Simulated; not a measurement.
Reactions of C4H6F4 (`CC(F)C(F)(F)CF`).

Calculated with an electronic-structure code (gas phase, PBE0-D4/def2-TZVP geometries, no zero-point term in ΔE). CCSD(T)/CBS is the MP2 limit (def2-TZVPP, def2-QZVPP) plus CCSD(T) − MP2 in def2-TZVPP, frozen cores. This one scheme is used for every species. Functionals use def2-TZVPP. def2 core potentials past Kr. For Sn outer-core shells are correlated without core-valence functions, which leaves a few kJ/mol of doubt a bond. Scalar relativity is left out up to krypton. One conformer a species, not always the lowest.

```
                                                            reaction  MP2/CBS(def2) (eV)  CCSD/CBS(def2) (eV)  PBE-D4 (eV)  ωB97X-V (eV)  CCSD(T)/CBS(def2) (eV)
`CC(F)C(F)(F)CF` + `[NH2][Zn][OH]` → `[NH2][Zn][O]CF` + `CC(F)C(F)F`                0.23                 0.16         0.12          0.11                    0.17
      `CC(F)C(F)(F)CF` + `[SH][SnH3]` → `FC[S][SnH3]` + `CC(F)C(F)F`                0.24                 0.31         0.19          0.31                    0.29
                       `CC(F)C(F)(F)CF` + H–F → `CC(F)F` + `FCC(F)F`                0.38                 0.29         0.16          0.19                    0.32
                   `CC(F)C(F)(F)CF` + CH₃NH₂ → `CNC(C)F` + `FCC(F)F`                0.00                 0.02        -0.06          0.01                    0.03
```

Largest T1 diagnostic: 0.017, for `[NH2][Zn][OH]`.

Wall times of runs on species here (2 to 14 atoms): PBE-D4/def2-TZVPP single point (11 runs), 0.2 to 14 s each on 2 to 4 threads, plus one NVIDIA H100 GPU for one of the runs; PBE0-D4/def2-TZVP vibrational analysis (8 runs), 1.2 s to 3.2 min each on 2 to 4 threads, plus one NVIDIA H100 GPU for one of the runs. They ran on AMD EPYC 7R13 or Arm Neoverse V1 (where recorded). Some hosts and some GPUs were shared, and the program was a development build.
